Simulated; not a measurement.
Species: Pb. Configuration: [Xe] 4f14 5d8 6s2 6p2 7p2 (not the ground configuration).

Method: scalar-relativistic Kohn-Sham, AM05, spin-polarised, spherical densities, finite nucleus; open shells are filled with parallel spins first (spin-orbit coupling, left out, can overturn this in heavy ions); Fermi nuclear charge, rms radius 5.5012 fm; computed with a radial shooting solver on a logarithmic mesh with Libxc functionals.

Energy parts (eV):
part                       energy
total                  -567718.75
kinetic                 641074.49
electron-nucleus      -1415716.52
Hartree                 217120.73
exchange-correlation    -10197.44

Orbitals (lengths in bohr, moments of r in powers of bohr):
orbital	occ.	eigenvalue (eV)	<1/r>	<r>	<r^2>
1s up	1	-88030.24	101.2	0.01606	0.0003578
1s down	1	-88030.19	101.2	0.01606	0.0003578
2s up	1	-15765.96	23.77	0.06765	0.005428
2s down	1	-15765.72	23.77	0.06765	0.005428
2p up	3	-13536.58	20.90	0.06145	0.004620
2p down	3	-13536.37	20.90	0.06145	0.004620
3s up	1	-3800.418	8.811	0.1747	0.03491
3s down	1	-3800.277	8.811	0.1747	0.03491
3p up	3	-3160.861	7.976	0.1765	0.03615
3p down	3	-3160.710	7.976	0.1765	0.03615
3d up	5	-2506.319	7.487	0.1600	0.02994
3d down	5	-2506.120	7.487	0.1600	0.02994
4s up	1	-875.8858	3.798	0.3845	0.1668
4s down	1	-875.6277	3.798	0.3845	0.1668
4p up	3	-666.1165	3.414	0.4102	0.1912
4p down	3	-665.8574	3.414	0.4102	0.1911
4d up	5	-422.8803	3.069	0.4311	0.2145
4d down	5	-422.5769	3.070	0.4310	0.2144
5s up	1	-164.7807	1.606	0.8496	0.8081
5s down	1	-163.4127	1.610	0.8483	0.8056
4f up	7	-154.0956	2.676	0.4536	0.2463
4f down	7	-153.7175	2.679	0.4530	0.2455
5p up	3	-105.9535	1.381	0.9668	1.052
5p down	3	-104.3857	1.384	0.9650	1.048
5d up	5	-39.4796	1.055	1.240	1.767
5d down	3	-37.6565	1.060	1.235	1.753
6s up	1	-24.7397	0.6248	2.057	4.733
6s down	1	-22.5779	0.6249	2.062	4.770
6p up	2	-12.9458	0.4933	2.572	7.461
6p down	0	-10.9274	0.4828	2.636	7.885
7p up	2	-2.0878	0.1745	6.999	54.26

The highest occupied level is 7p up at -2.088 eV. The configuration is held as typed, so some empty levels lie below it. The electron density at the nucleus is 2.948e+06 e/bohr^3 (large components only).

Run time: the run behind this took 0.41 s of wall time on one thread of Arm Neoverse N1. The host was shared with other jobs, which can slow a run.
